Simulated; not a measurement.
Species: ytterbium atom, Yb (charge 0, singlet).

Basis-set convergence of Hartree-Fock and CCSD(T) correlation energies (hartree) with the program. Conventions: valence correlation only, UHF/UKS for unpaired electrons, spin-orbit terms neglected. The frozen core is the preceding noble-gas configuration, with the filled d and f shells of earlier blocks. Past Kr the def2 sets carry scalar-relativistic core potentials.

```
basis       functions        E(HF)  E(corr, CCSD(T))
----------  ---------  -----------  ----------------
def2-SVP           81  -1155.65196          -0.39982
def2-TZVPP        105  -1155.71240          -0.68141
def2-QZVPP        141   (withheld)        (withheld)
```

**Question.** Complete the blanks.

**Answer.** 
- def2-QZVPP, E(HF): -1155.71922
- def2-QZVPP, E(corr, CCSD(T)): -0.73012
